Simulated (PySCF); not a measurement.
Isomers of C6H12OSi.

All values: PBE0/pcSseg-1 (PySCF) at GFN2-xTB geometries, gas phase, one conformer each.

Problem. Rank by the lowest Hirshfeld charge on any atom, highest value first.
A. `[CH2:1]=[C:2]([CH3:3])[Si:4]([CH3:5])([CH3:6])[CH:7]=[O:8]` with C1–C2–Si4–C5 -128°, C2–Si4–C7–O8 57°
B. `[CH3:1][C:2]#[C:3][CH2:4][Si@@H:5]([CH3:6])[O:7][CH3:8]` with C3–C4–Si5–C6 65°, C4–Si5–O7–C8 -177°
C. `[CH2:1]=[CH:2][C@@:3]([CH3:4])([CH:5]=[O:6])[CH2:7][SiH3:8]` with C1–C2–C3–C4 -1°, C2–C3–C5–O6 104°, C2–C3–C7–Si8 -179°
D. `[CH2:1]=[C:2]1[C@@H:3]([CH2:4][CH3:5])[C@H:6]1[SiH2:7][OH:8]` with C2–C3–C4–C5 -85°, C3–C6–Si7–O8 62°, C6–Si7–O8–H 46°
E. `[CH3:1]/[CH:2]=[CH:3]/[C:4](=[O:5])[CH2:6][CH2:7][SiH3:8]` with C2–C3–C4–O5 170°, C3–C4–C6–C7 -162°, C4–C6–C7–Si8 -44°

Solution. E (-0.174 e), C (-0.203 e), A (-0.214 e), B (-0.230 e), D (-0.306 e).

Problem. Rank by LUMO energy, lowest first.
A. `[CH3:1]/[CH:2]=[CH:3]/[C:4](=[O:5])[CH2:6][CH2:7][SiH3:8]` with C2–C3–C4–O5 170°, C3–C4–C6–C7 -162°, C4–C6–C7–Si8 -44°
B. `[CH3:1][C:2]#[C:3][CH2:4][Si@@H:5]([CH3:6])[O:7][CH3:8]` with C3–C4–Si5–C6 65°, C4–Si5–O7–C8 -177°
C. `[CH2:1]=[CH:2][C@@:3]([CH3:4])([CH:5]=[O:6])[CH2:7][SiH3:8]` with C1–C2–C3–C4 -1°, C2–C3–C5–O6 104°, C2–C3–C7–Si8 -179°
D. `[CH2:1]=[C:2]([CH3:3])[Si:4]([CH3:5])([CH3:6])[CH:7]=[O:8]` with C1–C2–Si4–C5 -128°, C2–Si4–C7–O8 57°
E. `[CH2:1]=[C:2]([CH3:3])[C@@:4]1([CH2:5][OH:6])[CH2:7][SiH2:8]1` with C1–C2–C4–C5 -125°, C2–C4–C5–O6 -161°, C4–C5–O6–H -176°
F. `[CH2:1]=[C:2]([CH3:3])/[C:4]([CH3:5])=[CH:6]\[O:7][SiH3:8]` with C1–C2–C4–C5 -7°, C4–C6–O7–Si8 -179°

Solution. A (-1.78 eV), D (-1.35 eV), C (-1.09 eV), F (-0.38 eV), E (0.00 eV), B (1.23 eV).

Problem. Rank by dipole moment, lowest first.
A. `[CH3:1][C:2]#[C:3][CH2:4][Si@@H:5]([CH3:6])[O:7][CH3:8]` with C3–C4–Si5–C6 65°, C4–Si5–O7–C8 -177°
B. `[CH2:1]=[C:2]([CH3:3])[C@@:4]1([CH2:5][OH:6])[CH2:7][SiH2:8]1` with C1–C2–C4–C5 -125°, C2–C4–C5–O6 -161°, C4–C5–O6–H -176°
C. `[CH2:1]=[C:2]([CH3:3])/[C:4]([CH3:5])=[CH:6]\[O:7][SiH3:8]` with C1–C2–C4–C5 -7°, C4–C6–O7–Si8 -179°
D. `[CH2:1]=[C:2]([CH3:3])[Si:4]([CH3:5])([CH3:6])[CH:7]=[O:8]` with C1–C2–Si4–C5 -128°, C2–Si4–C7–O8 57°
E. `[CH3:1]/[CH:2]=[CH:3]/[C:4](=[O:5])[CH2:6][CH2:7][SiH3:8]` with C2–C3–C4–O5 170°, C3–C4–C6–C7 -162°, C4–C6–C7–Si8 -44°
F. `[CH2:1]=[CH:2][C@@:3]([CH3:4])([CH:5]=[O:6])[CH2:7][SiH3:8]` with C1–C2–C3–C4 -1°, C2–C3–C5–O6 104°, C2–C3–C7–Si8 -179°

Solution. A (1.32 D), C (1.52 D), B (1.82 D), D (2.50 D), F (2.78 D), E (5.25 D).

All values together:

```
                     SMILES  μ (D)  HOMO (eV)  LUMO (eV)  lowest IAO charge (e)  highest IAO charge (e)  lowest Hirshfeld charge (e)  highest Hirshfeld charge (e)
          CC#CC[Si@@H](C)OC   1.32      -6.80       1.23             -0.746 (C)             +1.168 (Si)                   -0.230 (O)                   +0.432 (Si)
C=C1[C@@H](CC)[C@H]1[SiH2]O   1.36      -7.54       0.01             -0.793 (O)             +1.016 (Si)                   -0.306 (O)                   +0.401 (Si)
    C=C[C@@](C)(C=O)C[SiH3]   2.78      -7.37      -1.09             -0.530 (C)             +0.588 (Si)                   -0.203 (O)                   +0.305 (Si)
      C=C(C)/C(C)=C\O[SiH3]   1.52      -6.05      -0.38             -0.584 (O)             +0.878 (Si)                   -0.173 (O)                   +0.400 (Si)
        C=C(C)[Si](C)(C)C=O   2.50      -6.56      -1.35             -0.723 (C)             +0.996 (Si)                   -0.214 (C)                   +0.394 (Si)
   C=C(C)[C@@]1(CO)C[SiH2]1   1.82      -6.19       0.00             -0.552 (O)             +0.627 (Si)                   -0.199 (O)                   +0.289 (Si)
        C/C=C/C(=O)CC[SiH3]   5.25      -7.43      -1.78             -0.535 (C)             +0.618 (Si)                   -0.174 (O)                   +0.270 (Si)
```

Conformers: `[CH3:1][C:2]#[C:3][CH2:4][Si@@H:5]([CH3:6])[O:7][CH3:8]` with C3–C4–Si5–C6 65°, C4–Si5–O7–C8 -177°; `[CH2:1]=[C:2]1[C@@H:3]([CH2:4][CH3:5])[C@H:6]1[SiH2:7][OH:8]` with C2–C3–C4–C5 -85°, C3–C6–Si7–O8 62°, C6–Si7–O8–H 46°; `[CH2:1]=[CH:2][C@@:3]([CH3:4])([CH:5]=[O:6])[CH2:7][SiH3:8]` with C1–C2–C3–C4 -1°, C2–C3–C5–O6 104°, C2–C3–C7–Si8 -179°; `[CH2:1]=[C:2]([CH3:3])/[C:4]([CH3:5])=[CH:6]\[O:7][SiH3:8]` with C1–C2–C4–C5 -7°, C4–C6–O7–Si8 -179°; `[CH2:1]=[C:2]([CH3:3])[Si:4]([CH3:5])([CH3:6])[CH:7]=[O:8]` with C1–C2–Si4–C5 -128°, C2–Si4–C7–O8 57°; `[CH2:1]=[C:2]([CH3:3])[C@@:4]1([CH2:5][OH:6])[CH2:7][SiH2:8]1` with C1–C2–C4–C5 -125°, C2–C4–C5–O6 -161°, C4–C5–O6–H -176°; `[CH3:1]/[CH:2]=[CH:3]/[C:4](=[O:5])[CH2:6][CH2:7][SiH3:8]` with C2–C3–C4–O5 170°, C3–C4–C6–C7 -162°, C4–C6–C7–Si8 -44°.

Timing: 7 timed runs behind this (PBE0/pcSseg-1 NMR shielding; inputs of 20 atoms) needed 34 to 86 s of wall time each (median 68 s), on one thread of various Arm Neoverse processors. The hosts were shared, so the times are rough.
